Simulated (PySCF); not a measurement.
Spectra and structures to be paired. Method used: TDDFT wB97X-D/def2-SVPD, vertical, gas phase, core orbitals frozen in the response in PySCF 2.14.0, density-fitted response routines. Geometries: GFN2-xTB; one conformer of each isolated species. Triplets are in the Tamm–Dancoff approximation.

A. `O=CC=O`
B. `C#Cc1nn(C)cp1`
C. `C=C(OC)C(N)=O`
D. `N#CCOCCO`
E. `NC(=O)C1COC1`

Lowest singlet levels (six at most, fewer where fewer were computed) with oscillator strengths:

1. 168 nm (f 0.001); 165 nm (f 0.001); 163 nm (f 0.010); 152 nm (f 0.006); 148 nm (f 0.017); 146 nm (f 0.017); T1 6.49 eV
2. 237 nm (f 0.128); 227 nm (f 0.076 summed over 2 states); 212 nm (f 0.010); 205 nm (f 0.001); 204 nm (f 0.251); 201 nm (f 0.000) [of 8 roots; the last level is left out, as the window may have cut its degenerate partner]; T1 3.73 eV
3. 220 nm (f 0.000); 171 nm (f 0.004); 166 nm (f 0.029); 163 nm (f 0.001); 161 nm (f 0.122); 160 nm (f 0.011); T1 5.18 eV
4. 456 nm (f 0.000); 285 nm (f 0.000); 187 nm (f 0.000); 153 nm (f 0.001); 152 nm (f 0.001); 152 nm (f 0.325); T1 2.18 eV
5. 245 nm (f 0.000); 210 nm (f 0.134); 186 nm (f 0.185); 176 nm (f 0.040); 162 nm (f 0.002); 160 nm (f 0.013); T1 3.85 eV

**Question.** Match each spectrum to its molecule.

**Answer.** 1 = D, 2 = B, 3 = E, 4 = A, 5 = C.
- A: S1 at 2.72 eV, HOMO→LUMO (98%); Löwdin shares by element: HOMO oxygen 60%, carbon 28%; LUMO oxygen 50%, carbon 46%; HOMO -9.91 and LUMO -1.40 eV; point group C2h, 3 of its 6 listed states under f = 0.0005.
- B: S1 at 5.24 eV, HOMO→LUMO (84%); Löwdin shares by element: HOMO carbon 32% or more, phosphorus 25%, nitrogen 14% or more (atoms not listed hold the other 28%); LUMO carbon 40% or more, phosphorus 36% (atoms not listed hold the other 24%); HOMO -8.51 and LUMO 0.79 eV.
- C: S1 at 5.06 eV, HOMO-1→LUMO (95%); Löwdin shares by element: HOMO carbon 54% or more, oxygen 33%; LUMO carbon 61% or more, oxygen 14% or more (atoms not listed hold the other 25%); HOMO -9.00 and LUMO 1.00 eV; point group Cs, 1 of its 6 listed states under f = 0.0005.
- D: S1 at 7.38 eV, HOMO-1→LUMO (84%); Löwdin shares by element: HOMO oxygen 63% or more, carbon 22% or more, hydrogen 7% or more; LUMO carbon 36% or more, nitrogen 22%, oxygen 13% or more (atoms not listed hold the other 29%); HOMO -10.18 and LUMO 1.57 eV.
- E: S1 at 5.64 eV, HOMO→LUMO (79%), HOMO-1→LUMO (12%); Löwdin shares by element: HOMO oxygen 62%, carbon 17% or more (atoms not listed hold the other 21%); LUMO (one of a set within 0.03 eV) carbon 38% or more, oxygen 25% or more, nitrogen 12% (atoms not listed hold the other 25%); HOMO -9.31 and LUMO 2.13 eV; point group Cs, 1 of its 6 listed states under f = 0.0005.

Timing: 5 timed runs behind this (TDDFT wB97X-D/def2-SVPD; inputs of 6 to 14 atoms) took 5.2 to 62 s of wall time each (median 55 s), on one thread of Arm Neoverse N1 or Intel Xeon Platinum 8488C (where recorded). Some hosts were shared with other jobs.
